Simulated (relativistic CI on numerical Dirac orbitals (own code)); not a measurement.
Energy levels of Pa⁺

Calculated at this level of theory: Dirac-Coulomb-Breit CI, KLI orbitals optimised for each configuration, model QED, valence Slater integrals scaled by 0.85, P86 correlation energy added to each configuration (own radial code, finite nucleus).

Configuration list (outside the closed core [Rn]): 5f²7s², 5f²7s6d, 5f7s6d², 5f7s²6d, 5f²7s7p, 5f³7s, 5f²6d7p, 5f³6d, 5f⁴, 5f7s²7p, 5f²7s7d, 5f³7p, 5f²7s7f, 5f³7d, 5f7s²7d, 7s²6d7p, 5f²7s8s, 5f7s6d7d, 5f7s²8p, 7s²6d7f, 5f²7s7g, 7s²7p7d, 5f7s7p², 5f³6f, 5f²6d6f, 5f²6d², 5f6d³, 5f6d²7p, 7s²6d², 7s6d³, 7s6d²7p, 7s6d²7d, 5f7s6d7p, 5f6d7p², 7s6d7p², 5f6d7p7d, 5f²7p², 5f7p³, 5f²6d7d, 5f6d²7d, 7s²6f², 7s6d6f², 7s6f²7p, 7s6f²7d, 7s²7p², 7s7p³, 7s7p²7d, 7s²5g6d, 7s5g6d², 7s5g6d7p, 7s5g6d7d. Double excitations out of closed p, d and f shells are left out; levels of such configurations are missing from the list, as are those of other unlisted configurations, and high levels can miss mixing partners. These lack a partner that the ground configuration has and come out too high: 5f7s²7d, 5f7s²8p.

```csv
No.,Configuration,Term,J,E (eV),%,Landé g,jj configuration (%)
1,5f²7s6d,⁵K,5,0.0000,77,0.705,5f5/2^2 7s 6d3/2 (91)
2,5f²7s²,³H,4,0.0727,60,0.791,5f5/2^2 (64)
3,5f7s6d²,⁵I°,4,0.0816,44,0.726,5f5/2 7s 6d3/2^2 (71)
4,5f7s6d²,⁵H°,3,0.0912,71,0.569,5f5/2 7s 6d3/2^2 (72)
5,5f²7s6d,⁵K,6,0.1143,36,0.918,5f5/2^2 7s 6d3/2 (76)
6,5f²7s6d,⁵I,4,0.2072,64,0.656,5f5/2^2 7s 6d3/2 (51)
7,5f7s6d²,⁵H°,4,0.2099,37,0.868,5f5/2 7s 6d3/2^2 (42)
8,5f²7s6d,⁵G,2,0.2767,75,0.412,5f5/2^2 7s 6d3/2 (63)
9,5f7s6d²,⁵I°,5,0.2908,54,0.943,5f5/2 7s 6d3/2^2 (56)
10,5f²7s6d,⁵I,5,0.3396,57,0.918,5f5/2^2 7s 6d3/2 (55)
11,5f7s²6d,³H°,4,0.3418,22,0.799,5f5/2 6d3/2 (27)
12,5f²7s6d,⁵G,3,0.3864,62,0.909,5f5/2^2 7s 6d3/2 (55)
13,5f²7s6d,⁵K,6,0.3991,36,0.845,5f5/2^2 6d3/2^2 (43)
14,5f7s6d²,⁵H°,5,0.4589,46,1.076,5f5/2 7s 6d3/2 6d5/2 (71)
15,5f7s²6d,³F°,2,0.4738,37,0.746,5f5/2 6d3/2 (46)
16,5f²7s6d,⁵H,3,0.4784,77,0.567,5f5/2^2 7s 6d3/2 (65)
17,5f²7s6d,³H,5,0.4921,50,1.035,5f5/2^2 7s 6d5/2 (56)
18,5f²7s6d,³H,4,0.4976,61,0.862,5f5/2^2 7s 6d5/2 (44)
19,5f²7s²,³F,2,0.5113,68,0.699,5f5/2^2 (64)
20,5f²7s6d,⁵K,7,0.5129,67,1.053,5f5/2 5f7/2 7s 6d3/2 (47)
21,5f²7s6d,³H,6,0.5358,23,1.035,5f5/2^2 7s 6d5/2 (48)
22,5f²7s6d,⁵H,4,0.5730,36,1.014,5f5/2^2 7s 6d3/2 (45)
23,5f²7s²,³H,5,0.5753,46,0.990,5f5/2 5f7/2 (46)
24,5f7s6d²,⁵D°,0,0.5789,55,,5f5/2 7s 6d3/2^2 (64)
25,5f7s6d²,⁵H°,4,0.5881,20,1.019,5f5/2 7s 6d3/2 6d5/2 (35)
26,5f7s6d²,⁵I°,6,0.5890,69,1.068,5f5/2 7s 6d3/2 6d5/2 (62)
27,5f7s6d²,³G°,3,0.6562,24,0.831,5f5/2 7s 6d3/2 6d5/2 (38)
28,5f7s6d²,⁵D°,1,0.6574,42,1.324,5f5/2 7s 6d3/2^2 (63)
29,5f²7s²,³H,5,0.6581,30,0.948,5f5/2 5f7/2 7s 6d3/2 (49)
30,5f²7s6d,⁵I,6,0.6672,35,0.924,5f5/2 5f7/2 7s 6d3/2 (37)
31,5f²7s6d,⁵G,4,0.6867,29,0.975,5f5/2 5f7/2 7s 6d3/2 (31)
32,5f7s6d²,⁵H°,5,0.6986,23,1.023,5f5/2 7s 6d3/2 6d5/2 (21)
33,5f6d³,⁵I°,4,0.7001,57,0.673,5f5/2 6d3/2^2 6d5/2 (25)
34,5f²7s6d,⁵I,6,0.7015,24,0.995,5f5/2 5f7/2 7s 6d3/2 (55)
35,5f7s6d²,⁵F°,1,0.7020,53,0.311,5f5/2 7s 6d3/2^2 (41)
36,5f7s6d²,⁵F°,2,0.7562,35,1.000,5f5/2 7s 6d3/2 6d5/2 (36)
37,5f²6d²,⁵L,7,0.7745,68,0.950,5f5/2^2 6d3/2 6d5/2 (46)
38,5f7s²6d,³F°,3,0.7891,19,1.010,5f5/2 6d3/2 (21)
39,5f²7s6d,³G,3,0.7980,30,0.932,5f5/2 5f7/2 7s 6d3/2 (28)
40,5f7s6d²,⁵H°,6,0.8053,75,1.199,5f5/2 7s 6d5/2^2 (29)
41,5f7s6d²,³G°,4,0.8104,36,1.048,5f5/2 7s 6d3/2 6d5/2 (40)
42,5f6d³,⁵G°,2,0.8167,35,0.542,5f5/2 7s 6d3/2 6d5/2 (22)
43,5f7s6d²,³G°,5,0.8260,49,1.163,5f5/2 7s 6d5/2^2 (34)
44,5f²7s6d,³I,5,0.8266,39,0.964,5f5/2 5f7/2 7s 6d3/2 (26)
45,5f7s6d²,⁵D°,2,0.8648,46,1.227,5f5/2 7s 6d3/2 6d5/2 (38)
```

Energies count from the lowest computed level; ° marks odd parity. Filled j subshells are mostly left out of the jj labels.

The mean weight of the leading LS term, summed over parents, in these 45 levels is 47 %, and that of the leading jj configuration (from the same eigenvectors) 48 %.

Correlation outside the listed configurations is missing or only estimated: errors of thousands of cm⁻¹ between configurations and terms are usual at this charge. Rates and lifetimes follow the computed energies and can be off by large factors. The fine structure of a lone outer electron comes out too small, for d and f at times inverted, and misplaced configurations move strength between like terms. 7 of the 16 excited levels that our extract of the measured tables holds in this range could be paired (the sources list more); they are missed by 870 cm⁻¹ on average and 1908 at most, and levels without a partner can miss by more. Some levels of the ground configuration have no partner and can miss by 10 % or more. The computed lowest level isn't the tabulated ground level, which NIST ASD gives as 5f2 7s2 3H4.

LS names give the leading component of a level, which can be under half, so a name can repeat, a term be missing and a line seem to break the LS rules.

Timing: the calculation behind this took 22 s of wall time on one thread of Intel Xeon Platinum 8488C (Sapphire Rapids). The host was shared with other jobs.
